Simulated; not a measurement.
## Cost against result

The pair of Li⁺ (SMILES [Li+], atom 1) and C3H6O (SMILES CC(C)=O, atoms 2–11), both closed shells, in one local arrangement (a lower one may exist), relaxed at PBE0-D4/def2-TZVP:

```xyz
11
angstrom
Li -0.2891 -0.2947 -3.1492
C 0.5131 -0.1290 1.5026
C -0.4962 0.3273 0.5033
C -0.1723 0.0309 -0.9832
O -1.5197 0.8861 0.7597
H 0.7884 -1.1737 1.3333
H 1.4265 0.4652 1.3964
H 0.1184 -0.0034 2.5084
H -0.4024 -1.0348 -1.1373
H -0.8510 0.6991 -1.5334
H 0.8844 0.2269 -1.2004
```

Interaction energies are counterpoise-corrected; the time is that of the whole pair.

Program: an electronic-structure code. Basis: as named in each row. Cores are frozen in the correlated methods. The outer core shell of Li, Na, Mg and K is correlated. B3LYP uses VWN-RPA correlation. Extrapolation: Hartree–Fock as exp(−7.88 √X), correlation as X^−2.97.

Times are rough, for one single point on 4 threads of a shared host (Arm Neoverse V1).

The estimate by CCSD(T) at an estimated basis limit (MP2 extrapolated from triple and quadruple zeta, plus CCSD(T) − MP2 in triple zeta) is -0.440 eV.

```
   method        basis  time (s)  interaction energy (eV)  method less estimate
       HF       STO-3G   under 1                   -0.485                -0.045
   PBE-D4       STO-3G   under 1                   -0.881                -0.442
    SPW92     def2-SVP   under 1                   -0.558                -0.119
 B3LYP-D4        6-31G   under 1                   -0.385                 0.054
   PBE-D4     def2-SVP   under 1                   -0.529                -0.090
  PBE0-D4     def2-SVP         1                   -0.461                -0.022
revPBE-D4  def2-TZVPPD         3                   -0.517                -0.078
   PBE-D4  def2-TZVPPD         3                   -0.543                -0.103
  BLYP-D4  def2-TZVPPD         3                   -0.523                -0.083
 HSE06-D4  def2-TZVPPD         4                   -0.501                -0.061
  PBE0-D4  def2-TZVPPD         4                   -0.499                -0.060
 B3LYP-D4  def2-TZVPPD         4                   -0.496                -0.056
  wB97M-V     def2-SVP         4                   -0.438                 0.001
  CCSD(T)     def2-SVP         4                   -0.351                 0.089
r2SCAN-D4  def2-TZVPPD         6                   -0.451                -0.011
   B2PLYP  def2-TZVPPD         8                   -0.470                -0.031
  wB97X-V  def2-TZVPPD        10                   -0.446                -0.006
   B97M-V  def2-TZVPPD        12                   -0.451                -0.011
  wB97M-V  def2-TZVPPD        12                   -0.457                -0.017
      MP2  def2-QZVPPD        31                   -0.444                -0.004
  CCSD(T)  def2-TZVPPD       210                   -0.421                 0.018
```

No T1 diagnostic of these runs exceeds 0.014.
